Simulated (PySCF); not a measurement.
**Electron correlation in Cr (chromium, neutral)**

[Ar] 3d5 4s1, high-spin 7S determinant. Computed with PySCF 2.14 in aug-cc-pwCVTZ (10s9p7d4f3g, 127 functions), with no relativity, point nucleus. Frozen: [Ar]; 6 electrons correlated.

| level | correlation energy (mhartree) |
| --- | --- |
| CCSD | -105.93 |
| (T) | -3.43 |
| CCSD(T) | -109.36 |

Diagnostics: T1 = 0.020, D1 = 0.0413, largest double amplitude 0.020.

Question: Is a single reference adequate?

Answer: Yes: T1 lies below 0.03 and no double amplitude reaches 0.07.

Cost: the PySCF run behind this took 97 s (wall time) on one thread of Arm Neoverse V2. The host was shared with other jobs. Work shared with other runs, such as the integrals, isn't counted.
